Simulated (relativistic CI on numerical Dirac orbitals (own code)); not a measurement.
# One change at a time: Cn¹⁰⁸⁺

Base calculation: Dirac-Coulomb-Breit CI, orbitals from a KLI potential per configuration, QED by a radiative potential, unscaled Slater integrals.

CI space (outside the closed core 1s2): 2s2, 2s 2p, 2p2, 2p 3s, 2p 3p, 2s 3s, 2s 3p, 2s 3d, 2s 4s, 2s 4p, 2s 4d, 2s 4f, 2s 5s, 2s 5p, 3s2, 2s 5d, 2s 5f, 2s 5g, 3s 3p, 3p2. Levels of other configurations are missing.

Variants: (1) P86 correlation estimate; (2) one mean potential for all configurations. Shifts of the energy above 2s2 1S_0, in eV, for the lowest level and the first level of each name with at least 55 % of one term (blank where a level changes its place among those of its configuration and J or its character, or is not in the variant):

```
      Level     Base  Δ(1)  Δ(2)
   2s2 1S_0      0.0   0.0   0.0
2s 2p 3P°_0    288.1  -0.2  +0.2
2s 2p 3P°_1    326.2  -0.2  +0.2
   2p2 3P_0    847.9  -0.4  +2.0
2s 2p 3P°_2  11835.0  -0.2  +0.2
2s 2p 1P°_1  12005.1  -0.2  +0.2
   2p2 3P_1  12284.2  -0.4  +1.3
   2p2 1D_2  12292.3  -0.4  +1.3
   2p2 3P_2  23894.4  -0.4  +0.8
   2p2 1S_0  24019.7  -0.4  +0.8
 2s 3s 3S_1  31675.1  +1.2  -1.5
 2s 3s 1S_0  31758.4  +1.2  -0.9
2s 3p 3P°_1  31800.7  +1.2  -1.0
2s 3p 3P°_0  31812.9  +1.2  -0.9
```

At this charge energies of transitions that change n are usually good to better than 1 %, and those within a shell (Δn = 0) to a few per cent.

Ionisation energy from the two ground configurations alone: base 54292.1 eV.

LS names give the leading component of a level, which can be under half, so a name can repeat, a term be missing and a line seem to break the LS rules.

Cost: 3 timed runs behind this took 2.5 to 3 s of wall time each, on one thread (processor not recorded).
